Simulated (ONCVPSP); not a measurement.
**Plane-wave convergence, ONCV potential for radium (Ra)**

- Element: radium (Ra)
- Generator: ONCVPSP 4.0.1
- Type: optimised norm-conserving Vanderbilt (ONCV)
- Functional: LDA (Perdew-Wang 92)
- Relativity: scalar-relativistic
- Frozen core: [Xe] 4f14 5d10 6s2
- Valence charge: 8
- Reference configuration: 6p6 6d1 7s1
- Partial waves: 7s: rc 4.00 bohr, ncon 3, nbas 6, qcut 1.4 1/bohr, 2 projectors, debl 2.6 Ha; 6p: rc 3.55 bohr, ncon 4, nbas 8, qcut 4.5 1/bohr, 1 projector; 6d: rc 4.00 bohr, ncon 4, nbas 8, qcut 2.9 1/bohr, 2 projectors, debl 0.7 Ha
- Local potential: polynomial inside 2.75 bohr (lpopt 5, dvloc0 -1 Ha)
- Core correction: none

Problem. For each optimised wave give the share of its norm inside rc, the residual kinetic energy above qcut (Ha) and the cutoffs (Ha) for errors of 10, 1, 0.1 and 0.01 mHa per electron.

Solution.

```csv
wave,norm inside rc,residual KE,10 mHa,1 mHa,0.1 mHa,0.01 mHa
7s,0.351,1.9e-03,0.6,1.4,5.0,8.9
s projector 2,0.180,7.0e-01,9.7,18.7,44.3,98.0
6p,0.959,3.1e-09,2.8,3.7,4.6,5.3
6d,0.497,1.5e-05,2.0,2.9,3.7,4.5
d projector 2,0.211,1.5e-04,2.6,3.5,4.3,7.6
```

The occupied waves need 3.7 Ha and 5.0 Ha for 1 and 0.1 mHa. The cutoffs count occupied waves only; projector 2 of the s channel, the hardest unoccupied one, needs 19 Ha at the loose tolerance. Note: no bound ghost flagged; GHOST(+) flagged for s at 80.0 eV, s at 181.9 eV. 3 of 4 tests not solved or not reliable.

Cost: the ONCVPSP run behind this took 5.5 s on one thread (processor not recorded).
